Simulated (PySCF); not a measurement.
Caution: the restricted solution is unstable towards spin-unrestricted or complex orbitals, so a lower solution exists.

[Ir(Cl)4]- (charge -1, multiplicity 1)

The numbers are results of B3LYP-D3(BJ)/def2-TZVP // TPSS-D3(BJ)/def2-SVP in PySCF, not measurements.

HOMO: -2.25 eV
LUMO: -0.27 eV
HOMO–LUMO gap: 1.98 eV
mean distance from the central atom to its bonded neighbours: 2.313 Å
coordination number: 4
charge on the central atom (Mulliken): 0.66 e
total energy: -1945.5323 Ha
cost: around 70 core-seconds (rough)

```xyz
5

Ir    -0.0939    -0.0223     0.3312
Cl     0.8986    -2.1125     0.8205
Cl     1.9039     1.0218     0.1583
Cl    -1.3048     2.0090     0.2985
Cl    -1.0938    -0.8014    -1.5410
```
Charge -1, spin multiplicity 1.
